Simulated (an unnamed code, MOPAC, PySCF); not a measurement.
adamantane-like cage (HSi)3(allylSi)O6, neutral singlet in the gas phase. 

Cartesian coordinates (Å):
```xyz
21

Si     0.5308    -0.0247    -0.0571
Si     0.3636    -2.3423    -1.7376
Si    -1.4801    -0.1874    -2.0952
Si    -1.6596    -1.8532     0.2208
O      1.3161    -1.2605    -0.8853
O     -0.4046     0.7509    -1.2208
O     -0.5712    -0.8066     0.9416
O     -2.4436    -0.9491    -0.9540
O     -0.7236    -2.9615    -0.6215
O     -0.5547    -1.4057    -2.7823
H      1.1379    -3.3789    -2.4235
H     -2.2482     0.5768    -3.0803
H     -2.5782    -2.4818     1.1721
C      1.6649     1.1243     0.8409
C      0.9286     2.3340     1.3463
C      0.5980     2.5537     2.6216
H      2.4676     1.4043     0.1365
H      2.1297     0.5586     1.6652
H      0.6173     3.0543     0.5809
H      0.8744     1.8520     3.4152
H      0.0350     3.4427     2.9169
```
Charge 0, spin multiplicity 1.

All levels are single points at this geometry (B3LYP-D3(BJ)/def2-SVP); Pople sets use spherical d functions. Orbital energies aren't observables, and empty levels follow the basis.

PM6 in MOPAC gives gap (eV) = 9.28.

Task: Estimate the gap (eV) from each of these levels: B3LYP-D3(BJ)/def2-SVP in the unnamed code; CAM-B3LYP-D3(BJ)/def2-SVP in the unnamed code; PBE-D3(BJ)/def2-SVP in the unnamed code; HF/STO-3G in PySCF; AM1 in MOPAC; PM3 in MOPAC; PM7 in MOPAC.

Result: 
```
level                                gap (eV)
-----------------------------------  --------
B3LYP-D3(BJ)/def2-SVP in unnamed         7.11
CAM-B3LYP-D3(BJ)/def2-SVP in unnamed    10.08
PBE-D3(BJ)/def2-SVP in unnamed           5.37
HF/STO-3G in PySCF                      16.26
AM1 in MOPAC                            10.24
PM3 in MOPAC                             9.75
PM7 in MOPAC                             9.08
```
